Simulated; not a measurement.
A set of 12 reactions (ligand exchange), with CCSD(T)/CBS values in kJ/mol:

```tsv
reaction	ΔE
`COB(N)OC` + H–F → `COB(F)OC` + NH₃	-48.3
`B[SiH](C)C#C` + `C=N` → `B[SiH](C)N=C` + `C#C`	2.5
`N[SiH2][O][SnH3]` + `C=N` → `C=N[SiH2]N` + `[OH][SnH3]`	85.4
`N[SiH](S)CCl` + CH₃NH₂ → `CN[SiH](N)S` + `CCl`	-67.4
`C[Se][Hf]([Cl])([Cl])[Cl]` + `CC[SeH]` → `CC[Se][Hf]([Cl])([Cl])[Cl]` + `C[SeH]`	-4.3
`[F][In]([SH])[Br]` + `CNC` → `C[N](C)[In]([F])[SH]` + HBr	116.8
`B[SeH]` + `[NH2][AlH2]` → `B[NH][AlH2]` + H₂Se	-32.2
`C[BH][GaH][CH3]` + `C[SiH2]N` → `CBN[SiH2]C` + `[CH3][GaH2]`	-153.2
`CB(C)Cl` + HCl → `CB(Cl)Cl` + CH₄	-83.9
`CO[SiH2]S` + H₂Se → `S[SiH2][SeH]` + CH₃OH	30.7
`BCB(B)F` + CH₃SH → `BSC` + `BCBF`	-134.0
`[CH3][Ge]([CH3])([F])[F]` + HCl → `[CH3][Ge]([CH3])([F])[Cl]` + H–F	-9.2
```

Computed with an electronic-structure code on PBE0-D4/def2-TZVP structures; ΔE is electronic, products minus reactants. CBS: MP2 limit from def2 TZ/QZ plus the TZ coupled-cluster correction, frozen cores. This one scheme is used for every species. Functionals use def2-TZVPP. B3LYP here is the variant with VWN-RPA as its local correlation; programs differ in this. Elements past krypton have def2 core potentials. For Br, Ga, Ge, Hf, In, Se, Sn outer-core shells are correlated without core-valence functions, which leaves a few kJ/mol of doubt a bond. Scalar relativity is left out up to krypton. One conformer a species, not always the lowest. Close contacts that the SMILES don't draw, and that count in the energies: H···Hf 2.67 Å in `CC[Se][Hf]([Cl])([Cl])[Cl]`.

Give the mean, mean absolute and largest difference (level minus CCSD(T)/CBS, kJ/mol) for: PBE-D4, ωB97X-V, ωB97M-V, PBE, B3LYP, HF/def2-TZVPP, MP2/def2-TZVPP, SCS-MP2/def2-TZVPP, CCSD/def2-TZVPP, CCSD(T)/def2-TZVPP, HF/def2-QZVPP, MP2/def2-QZVPP, HF/CBS(def2), CCSD/CBS(def2). (Best estimate.)

The program gave:
| level | mean | mean absolute | largest |
| --- | --- | --- | --- |
| PBE-D4 | -0.8 | 4.1 | -12.0 |
| ωB97X-V | 0.3 | 3.7 | 7.1 |
| ωB97M-V | -0.7 | 3.7 | 8.4 |
| PBE | -0.1 | 5.8 | -14.9 |
| B3LYP | 0.4 | 5.9 | 14.6 |
| HF/def2-TZVPP | 2.4 | 11.7 | 38.9 |
| MP2/def2-TZVPP | -2.7 | 3.3 | -8.5 |
| SCS-MP2/def2-TZVPP | -1.3 | 3.3 | -7.3 |
| CCSD/def2-TZVPP | 0.6 | 3.2 | 7.2 |
| CCSD(T)/def2-TZVPP | -0.3 | 2.2 | 5.5 |
| HF/def2-QZVPP | 2.5 | 12.3 | 38.3 |
| MP2/def2-QZVPP | -2.5 | 3.0 | -8.0 |
| HF/CBS(def2) | 2.5 | 12.4 | 38.2 |
| CCSD/CBS(def2) | 0.9 | 2.0 | 4.8 |

The largest T1 diagnostic in the set is 0.015, for `C[N](C)[In]([F])[SH]` (customary mark 0.02).

CCSD(T)/CBS is a level of theory with its own doubt, and the functionals carry their triple-zeta basis error, so these figures describe this set and don't rank the functionals.

Wall times of runs on species here (2 to 15 atoms): PBE-D4/def2-TZVPP single point (44 runs), 0.2 to 33 s each on 2 to 8 threads, plus one NVIDIA H100 GPU for 2 of the runs; wB97X-V/def2-TZVPP single point (44 runs), 0.4 s to 2.6 min each on 2 to 8 threads, plus one NVIDIA H100 GPU for 2 of the runs; PBE0-D4/def2-TZVP relaxation (44 runs), 0.65 s to 4.8 min each on 2 to 8 threads, plus one NVIDIA H100 GPU for 5 of the runs; PBE0-D4/def2-TZVP vibrational analysis (35 runs), 1.2 s to 3.7 min each on 2 to 8 threads, plus one NVIDIA H100 GPU for 2 of the runs. They ran on various AMD EPYC, Arm Neoverse and Intel Xeon processors (where recorded). Some hosts and some GPUs were shared, so the times are rough. The program was a development build.
